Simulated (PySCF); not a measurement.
Field gradients from PBE0/pcSseg-1 densities (PySCF, non-relativistic) at PBE0-D3(BJ)/def2-SVP geometries, isolated species, one conformer each; χzz is the principal value of largest magnitude, with Q(17O) = −0.0256 b, Q(14N) = 0.02044 b, Q(11B) = 0.04059 b. Where η is near 1, a small change in the tensor can flip the sign of χzz. With a basis this small, the couplings can be 20 % off.

Task: These 17O couplings (χzz in MHz, η) are listed in rising order: (-10.36, 0.41); (-8.728, 0.04); (-8.273, 0.06); (11.68, 0.91). Assign them to: the furan-type oxygen of `Brc1cocn1`; the silyl ether oxygen of `ClC(Cl)[SiH]1OCCCO1`; O1 (alcohol oxygen) in `[OH:1][CH2:2][B:3]([OH:4])[OH:5]`; the furan-type oxygen of `Brc1ncco1`.

Result: -10.36 MHz, η 0.41: the silyl ether oxygen of `ClC(Cl)[SiH]1OCCCO1`; -8.728 MHz, η 0.04: the furan-type oxygen of `Brc1ncco1`; -8.273 MHz, η 0.06: the furan-type oxygen of `Brc1cocn1`; 11.68 MHz, η 0.91: O1 (alcohol oxygen) in `[OH:1][CH2:2][B:3]([OH:4])[OH:5]`.

Task: Rank these 14N sites by the size of the quadrupole coupling, smallest first.
A. The pyridine-type nitrogen of `Brc1cocn1`
B. The pyrrole-type nitrogen of `O=Cn1cccc1`
C. The nitrogen bridging silicon atoms of `[SiH3]N[SiH2]C(Cl)(Cl)Cl`
D. The nitrogen bonded to B and C of `CC#[N+][BH2-]Cl`

Result: D (2.049 MHz), B (2.385 MHz), C (3.601 MHz), A (4.555 MHz).

Task: These 11B couplings (χzz in MHz, η) are listed in rising order: (-2.407, 0.89); (2.774, 0.12); (3.414, 0.21); (3.665, 0.76); (5.271, 0.25). Assign them to: the three-coordinate boron of `OCB(O)O`; the four-coordinate boron of `CC#[N+][BH2-]Cl`; the four-coordinate boron of `C=C[BH2-][AsH3+]`; the three-coordinate boron of `CCB[AsH2]`; the boron bonded to C and 2 Cl of `CCB(Cl)Cl`.

Result: -2.407 MHz, η 0.89: the four-coordinate boron of `CC#[N+][BH2-]Cl`; 2.774 MHz, η 0.12: the four-coordinate boron of `C=C[BH2-][AsH3+]`; 3.414 MHz, η 0.21: the three-coordinate boron of `OCB(O)O`; 3.665 MHz, η 0.76: the boron bonded to C and 2 Cl of `CCB(Cl)Cl`; 5.271 MHz, η 0.25: the three-coordinate boron of `CCB[AsH2]`.

All sites together:

```
nucleus                                                             site  Vzz (au)     η  χzz (MHz)
    17O                               the furan-type oxygen of Brc1cocn1     1.375  0.06     -8.273
    17O                    the silyl ether oxygen of ClC(Cl)[SiH]1OCCCO1     1.722  0.41     -10.36
    17O          O1 (alcohol oxygen) in [OH:1][CH2:2][B:3]([OH:4])[OH:5]    -1.942  0.91      11.68
    17O                               the furan-type oxygen of Brc1ncco1     1.451  0.04     -8.728
    14N                          the pyridine-type nitrogen of Brc1cocn1    -0.948  0.07     -4.555
    14N                          the pyrrole-type nitrogen of O=Cn1cccc1    -0.497  0.05     -2.385
    14N  the nitrogen bridging silicon atoms of [SiH3]N[SiH2]C(Cl)(Cl)Cl    -0.750  0.37     -3.601
    14N                the nitrogen bonded to B and C of CC#[N+][BH2-]Cl    -0.427  0.09     -2.049
    11B                            the three-coordinate boron of OCB(O)O     0.358  0.21      3.414
    11B                     the four-coordinate boron of CC#[N+][BH2-]Cl    -0.252  0.89     -2.407
    11B                    the four-coordinate boron of C=C[BH2-][AsH3+]     0.291  0.12      2.774
    11B                          the three-coordinate boron of CCB[AsH2]     0.553  0.25      5.271
    11B                      the boron bonded to C and 2 Cl of CCB(Cl)Cl     0.384  0.76      3.665
```

Cost: 10 timed runs behind this (PBE0/pcSseg-1 NMR shielding; inputs of 8 to 17 atoms) took 6.5 to 88 s of wall time each (median 14 s), on one thread of Arm Neoverse N1 or Intel Xeon at 2.5 GHz (where recorded). Some hosts were shared with other jobs.
